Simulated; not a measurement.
A set of 12 reactions (redistribution), with CCSD(T)/CBS values in kJ/mol:

```tsv
reaction	ΔE
`[SiH3][O][Sc]([Cl])[Cl]` + `COB(F)S` → `C[O][Sc]([Cl])[Cl]` + `FB(S)O[SiH3]`	13.5
`[OH][Al]([Br])[O][SiH3]` + `CNBO` → `[OH][Al]([OH])[O][SiH3]` + `CNBBr`	51.0
`Cl[SiH]1BC1` + `C[O][GeH2][I]` → `I[SiH]1BC1` + `C[O][GeH2][Cl]`	12.4
`[OH][Al]([SiH3])[SnH3]` + `[F][Al]([SiH3])[Cl]` → `[SiH3][Al]([Cl])[SnH3]` + `[OH][Al]([F])[SiH3]`	-6.3
`BN(C)BC` + `O=C(O)O[SiH2][SiH3]` → `CBOC(=O)O` + `BN(C)[SiH2][SiH3]`	24.2
`OBCl` + `CB[CH2][AlH2]` → `CBBO` + `[AlH2][CH2]Cl`	245.2
`B[Si](B)(C)[SiH3]` + `N[SiH](F)Cl` → `B[SiH](N)Cl` + `B[Si](C)(F)[SiH3]`	76.5
`OP[SiH2][GaH2]` + `N[SiH](O)S` → `O[SiH2]PO` + `N[SiH](S)[GaH2]`	61.3
`OP[SiH2][GaH2]` + `CCO[Si](O)(O)O` → `O[Si](O)(O)[O][GaH2]` + `CC[SiH2]PO`	-120.1
`FC[NH][ZnH]` + `Cl[SiH2]Br` → `[ZnH][Br]` + `FCN[SiH2]Cl`	-100.1
`FB1CC1` + `C[SiH](F)B[SiH3]` → `[SiH3]BB1CC1` + `C[SiH](F)F`	-102.5
`[SiH3]OB(Cl)Br` + `B/C=C/O` → `[SiH3]OBCl` + `B/C(Br)=C/O`	104.8
```

Gas-phase electronic energies from the program, PBE0-D4/def2-TZVP geometries. CCSD(T)/CBS is the MP2 limit (def2-TZVPP, def2-QZVPP) plus CCSD(T) − MP2 in def2-TZVPP, frozen cores. This one scheme is used for every species. Double bonds are as drawn, so ΔE can hold a change between cis and trans. Functionals use def2-TZVPP. def2 core potentials past Kr. For Br, Ga, Ge, I, Sc, Sn outer-core shells are correlated without core-valence functions, which leaves a few kJ/mol of doubt a bond. Scalar relativity is left out up to krypton. Each species was taken in one conformer, which may not be the lowest. Close contacts that the SMILES don't draw, and that count in the energies: H···B 1.31 Å in `B[Si](B)(C)[SiH3]`; Cl···B 2.18 Å in `B[SiH](N)Cl`; Ga···O 2.19 Å in `OP[SiH2][GaH2]`; Ga···S 2.70 Å in `N[SiH](S)[GaH2]`.

(1) Give the mean, mean absolute and largest difference (level minus CCSD(T)/CBS, kJ/mol) for: PBE-D4, r2SCAN-D4, ωB97X-V, ωB97M-V, B2PLYP, PBE, r2SCAN, HF/def2-TZVPP, MP2/def2-TZVPP, CCSD/def2-TZVPP, MP2/def2-QZVPP, SCS-MP2/def2-QZVPP, HF/CBS(def2), CCSD/CBS(def2). (Best estimate.)

The largest T1 diagnostic in the set is 0.016, for `[SiH3]BB1CC1` (customary mark 0.02).

CCSD(T)/CBS is a level of theory with its own doubt, and the functionals carry their triple-zeta basis error, so these figures describe this set and don't rank the functionals.

## Answers

(1) Computed: 
| level | mean | mean absolute | largest |
| --- | --- | --- | --- |
| PBE-D4 | 2.0 | 7.4 | 24.1 |
| r2SCAN-D4 | 1.4 | 4.9 | 18.9 |
| ωB97X-V | -0.2 | 3.9 | -14.6 |
| ωB97M-V | 1.5 | 2.2 | 5.2 |
| B2PLYP | -1.2 | 2.1 | -13.0 |
| PBE | 1.4 | 7.4 | 19.9 |
| r2SCAN | 1.3 | 4.9 | 18.1 |
| HF/def2-TZVPP | -7.3 | 16.6 | -101.3 |
| MP2/def2-TZVPP | 2.1 | 5.7 | 17.9 |
| CCSD/def2-TZVPP | -0.2 | 3.5 | -18.7 |
| MP2/def2-QZVPP | 1.6 | 5.7 | 20.0 |
| SCS-MP2/def2-QZVPP | -1.3 | 2.5 | -10.9 |
| HF/CBS(def2) | -7.7 | 16.3 | -100.4 |
| CCSD/CBS(def2) | -1.0 | 3.0 | -15.7 |

Wall-clock times of runs on species here (3 to 15 atoms): PBE-D4/def2-TZVPP single point (47 runs), 0.9 to 8.5 s each on 2 to 4 threads, plus one NVIDIA H100 GPU for 3 of the runs; r2SCAN-D4/def2-TZVPP single point (47 runs), 1.6 to 15 s each on 2 to 4 threads, plus one NVIDIA H100 GPU for 3 of the runs; B97M-V/def2-TZVPP single point (34 runs), 2.3 to 25 s each on 2 to 4 threads, plus one NVIDIA H100 GPU for one of the runs; CCSD(T)/def2-QZVPP single point (5 runs), 7.5 s to 4.8 min each on 2 threads, plus one NVIDIA H100 GPU for 4 of the runs; PBE0-D4/def2-TZVP relaxation (47 runs), 7.5 s to 2.2 min each on 2 to 4 threads, plus one NVIDIA H100 GPU for 7 of the runs; PBE0-D4/def2-TZVP vibrational analysis (33 runs), 37 s to 6.6 min each on 2 to 4 threads, plus one NVIDIA H100 GPU for 3 of the runs. They ran on various AMD EPYC, Arm Neoverse and Intel Xeon processors (where recorded). Some hosts and some GPUs were shared with other jobs. The program was a development build.
